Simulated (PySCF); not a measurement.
Geometry (Å), atoms numbered from 1 in this order:
```xyz
12

Cu    0.619   -0.689   -1.522
S     0.529   -0.606    0.700
C    -1.245   -0.706    1.036
C     0.859    1.136    1.059
H    -1.806    0.017    0.429
H    -1.426   -0.535    2.107
H    -1.560   -1.725    0.774
H     0.223    1.794    0.452
H     0.701    1.325    2.131
H     1.912    1.318    0.812
C     0.650   -0.708   -3.381
N     0.660   -0.703   -4.546
```

Computed data (PySCF 2.14.0 with density-fitted response routines): NMR shieldings at B3LYP/pcSseg-1 (pcSseg-2 on Cu)/GIAO, structure optimised with PBE0-D3(BJ)/def2-SVP. In vacuum, equivalent nuclei averaged, one computed conformer, relativity neglected.

δ = σ(ref) − σ, references computed at the same level: TMS for $^{13}$C (σref 179.24) and $^{1}$H (σref 31.38); $^{33}$S (σref 485.41) against CS2; $^{15}$N (σref 263.54) against NH3.

```
             atoms   nucleus  count  δ (ppm)
H5/H6/H7/H8/H9/H10   $^{1}$H      6     2.27
               N12  $^{15}$N      1    358.0
             C3/C4  $^{13}$C      2     23.9
                S2  $^{33}$S      1        ?
               C11  $^{13}$C      1        ?
```

Question: Estimate the values marked ?.

Answer: 
- C11: 132.0 ppm, carbon bonded to Cu, N
- S2: -76 ppm, sulfur bonded to 2 C, Cu

Shifts are as computed, not scaled to solution data. Of 1309 compounds with measured shifts, 239 miss one by over three times the rms of a fit or turn the order of signals round; such compounds aren't used in these exercises. Experimental scales use liquid or dissolved standards, which lie at an offset from isolated NH3 (liquid NH3: subtract about 20 ppm). Unscaled 15N shifts of sp2 nitrogen come out 20 to 40 ppm too high even then.

Cost: the B3LYP/pcSseg-1 Cu:pcSseg-2 NMR shielding run behind this (12 atoms in its input) took 19 s of wall time on one thread of Intel Xeon 6975P-C, with a peak memory of 1.1 GiB. The host was shared with other jobs, which can slow a run.
